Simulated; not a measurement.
Z-matrix (Å, degrees):
```
Si
O 1 1.6208
O 1 1.6236 2 116.84
H 3 0.9623 1 118.37 2 35.29
Si 2 1.7493 1 94.90 3 -120.12
H 1 1.4669 2 117.94 5 109.51
H 5 1.5406 2 97.62 1 -75.72
H 1 1.5783 6 109.74 3 -118.53
```
Charge 0, spin multiplicity 1.

Method: frozen-core CCSD(T)/cc-pVTZ // r2SCAN-D4/def2-TZVP.

The HF energy comes out as -730.06996 Ha. The MP2 correlation energy comes out as -0.70964 Ha.

Q: Estimate the CCSD correlation energy, the (T) correction, the total energy and the T1 diagnostic.

A: 
| Item | Result |
|---|---|
| CCSD correlation energy | -0.73987 Ha |
| (T) correction | -0.02819 Ha |
| CCSD(T) total energy | -730.83803 Ha |
| T1 diagnostic | 0.014 |
